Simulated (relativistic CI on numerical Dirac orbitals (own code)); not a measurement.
## Radial parameters of Rg¹⁸⁺

These numbers are calculated, not measured: Dirac-Coulomb-Breit CI, orbitals from a KLI potential per configuration, QED by a radiative potential, unscaled Slater integrals (own radial code, finite nucleus).

Slater integrals F^k, G^k are unscaled and averaged over j, outside the closed core [Xe] 4f14 5d10 6p6; ζ comes from projecting the Hamiltonian with its Breit term on Σ l·s of the shell.

- 5f⁷6s²: F^2(5f,5f) = 155400, F^4(5f,5f) = 105120, F^6(5f,5f) = 78818, ζ(5f) = 15801 cm⁻¹; <r>(5f) = 0.6572, <r^2>(5f) = 0.4932 (bohr units).
- 5f⁹: F^2(5f,5f) = 154060, F^4(5f,5f) = 104140, F^6(5f,5f) = 78042, ζ(5f) = 15425 cm⁻¹; <r>(5f) = 0.663, <r^2>(5f) = 0.5022 (bohr units).
- 5f⁸6s: F^2(5f,5f) = 154730, F^4(5f,5f) = 104630, F^6(5f,5f) = 78431, ζ(5f) = 15612, G^3(5f,6s) = 61017 cm⁻¹; <r>(5f) = 0.6601, <r^2>(5f) = 0.4977, <r>(6s) = 0.87, <r^2>(6s) = 0.8393 (bohr units).

Averages of the first 6 configurations, taken without configuration mixing, which lowers the lowest level and can move excited configurations by several eV; other configurations of the list can lie among them:

```
Configuration  Parity  States  Average energy above the lowest level (eV)
       5f⁷6s²     odd    3432                                        26.8
          5f⁹     odd    2002                                       115.7
        5f⁸6s    even    6006                                        70.0
     5f⁶6s²7s    even    6006                                       210.1
    5f⁵6s²7s²     odd    2002                                       403.0
       5f⁷7s²     odd    3432                                       480.3
```

Time and hardware: the run behind this took 1.2 s on one thread (processor not recorded).
